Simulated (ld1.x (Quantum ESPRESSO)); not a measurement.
## BLYP ultrasoft dataset for At (Z = 85), scalar-relativistic all-electron reference.

ld1.x (Quantum ESPRESSO) 7.5 input, shortened:

```
&input
   title='At', zed=85., rel=1, dft='BLYP', iswitch=3,
   config='[Xe] 4f14 5d10 5f-2 6s2 6p5'
 /
 &inputp
   pseudotype=3, tm=.true., lloc=3,
   nlcc=.true., rcore=0.75
 /
7
5S  1  0   2.00   0.00  1.00  1.00  0.0
6S  2  0   2.00   0.00  1.00  1.00  0.0
5P  2  1   6.00   0.00  1.20  1.35  0.0
6P  3  1   5.00   0.00  1.20  1.35  0.0
5D  3  2  10.00   0.00  1.55  1.90  0.0
5D  3  2   0.00  -1.35  1.55  1.90  0.0
5F  4  3  -2.00   0.05  1.65  1.65  0.0
 &test
   configts(1)='5s2 5p6 5d10 6s2 6p5'
 /
```

All-electron outer shells of the reference configuration (BLYP, scalar-relativistic, ld1.x):

```json
{"shell": "4d", "level (eV)": "-488.38", "outermost node (bohr)": "0.18", "outermost maximum (bohr)": "0.37"}
{"shell": "4f", "level (eV)": "-194.24", "outermost node (bohr)": "–", "outermost maximum (bohr)": "0.33"}
{"shell": "5s", "level (eV)": "-186.35", "outermost node (bohr)": "0.43", "outermost maximum (bohr)": "0.74"}
{"shell": "5p", "level (eV)": "-116.59", "outermost node (bohr)": "0.46", "outermost maximum (bohr)": "0.81"}
{"shell": "5d", "level (eV)": "-39.39", "outermost node (bohr)": "0.49", "outermost maximum (bohr)": "0.97"}
{"shell": "6s", "level (eV)": "-19.25", "outermost node (bohr)": "0.93", "outermost maximum (bohr)": "1.70"}
{"shell": "6p", "level (eV)": "-6.51", "outermost node (bohr)": "1.07", "outermost maximum (bohr)": "2.16"}
```

Task: Does this generation succeed?

Result: No. ld1.x (Quantum ESPRESSO) 7.5 stopped with "chargeps: negative rho": the pseudo-density turned negative during the self-consistent test, most likely because a state had been found with a wrong node count and its wave set to zero before. Before that it printed "Warning: n=3, l=2 expected 0 nodes, found 1".

The calculation behind this lasted 0.86 s of wall time on one thread (processor not recorded).
